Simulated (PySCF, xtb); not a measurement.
B(H)3(SMe2) cation (C₂H₉BS), SMILES B.CSC (of its parts, which are bonded in the computed structure), charge +1, multiplicity 2.

Harmonic wavenumbers (cm⁻¹) from GFN2-xTB in xtb at its own minimum, in rising order: 86, 151, 177, 209, 213, 250, 503, 622, 696, 709, 743, 881, 915, 915, 976, 992, 1045, 1079, 1316, 1320, 1394, 1407, 1409, 1420, 2398, 2485, 2555, 3036, 3037, 3050, 3052, 3059, 3061.

**Question.** What does PySCF 2.14.0 with B3LYP-D3(BJ)/def2-SVP give at its own minimum? (Estimate from the structure and the level; the computed values follow.)

**Answer.** 141, 167, 181, 208, 230, 248, 594, 603, 638, 676, 689, 723, 866, 925, 980, 1007, 1051, 1102, 1326, 1352, 1427, 1434, 1438, 1445, 1955, 2192, 2729, 3061, 3063, 3184, 3190, 3192, 3194. Paired by order, the mean absolute difference is 69 cm⁻¹ and the zero-point energies are 64.6 and 64.6 kcal/mol.
